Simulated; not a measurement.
All-electron atom: the nitrogen ion N4+ in [He] 2s1 (the NIST ground configuration).

All-electron calculation, non-relativistic Kohn-Sham, PBE, spin-polarised, spherical densities, point nucleus; open shells are filled with parallel spins first. Program: a radial shooting solver on a logarithmic mesh with Libxc functionals.

Energy parts (eV):
| part | energy |
|---|---|
| total | -1314.887 |
| kinetic | 1313.374 |
| electron-nucleus | -2803.166 |
| Hartree | 301.741 |
| exchange-correlation | -126.835 |

Orbitals (lengths in bohr, moments of r in powers of bohr; <r^-3> diverges for s and p1/2; r(90%) holds 90 % of the orbital's charge):
1s up: occ. 1; eigenvalue (eV) -480.0520; r(90%) 0.409
1s down: occ. 1; eigenvalue (eV) -478.6602; r(90%) 0.409
2s up: occ. 1; eigenvalue (eV) -89.5417; r(90%) 1.60
2p up: occ. 0; eigenvalue (eV) -79.3529; r(90%) 1.54; <r^-3> 6.594
3d up: occ. 0; eigenvalue (eV) -29.8254; r(90%) 3.26; <r^-3> 0.2964

The highest occupied level is 2s up at -89.542 eV. The spin density at the nucleus is 8.657 e/bohr^3 (1s 0.100, 2s 8.557), a Fermi contact field of 454 T. Summed over all electrons, <r^2> = 1.424 bohr^2, which gives a Langevin (diamagnetic) susceptibility term of -1.13 x 10^-6 cm^3/mol. The density falls to 0.001 e/bohr^3 at r = 2.14 bohr.

Run time: the run behind this took 1.3 s (wall time) on one thread (processor not recorded).
